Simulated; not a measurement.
A made-up structure of C3H2BS (charge +1), closed shell:

```xyz
7
angstrom
C 1.1464 -1.2923 1.1104
B 0.2432 -0.2746 0.2362
C -0.6138 0.6910 -0.5934
C -1.4214 1.6023 -1.3768
S -2.3746 2.6777 -2.3010
H 0.7053 -1.8844 2.0815
H 2.3148 -1.5196 0.8431
```

It is relaxed with PBE-D4/def2-SVP and then PBE0-D4/def2-TZVP. Atoms count as bonded within 1.22 times the sum of their covalent radii (H–H: 0.88 Å). The end point is not checked to be a true minimum.

Question: Does its bonding change? (Judge from chemistry; the calculation decides.)

Answer: Computed: No: no bond forms or breaks.

Where it ends: The first stage lowers the energy by 2.16 eV in 7 steps. It ends as C₃H₂BS ([CH2][B][C][C][S]), total charge +1:
C1  (1.024, -1.154, 0.992)
B2  (0.217, -0.245, 0.211)
C3  (-0.548, 0.617, -0.530)
C4  (-1.269, 1.430, -1.229)
S5  (-2.121, 2.391, -2.054)
H6  (0.630, -1.682, 1.859)
H7  (2.067, -1.357, 0.753)
(Å)

Labels in which every atom is bracketed show which atoms are joined, not bond orders.

For scale, one of the runs: PBE0-D4/def2-TZVP relaxation, 173 basis functions, launched by `dft run in.yaml --threads 2 --pin off --events-out ev --progress --plain --max-ram 4352MiB`. Hardware: 2 CPU threads of an Arm Neoverse V2, shared host. Wall time about 26 s.
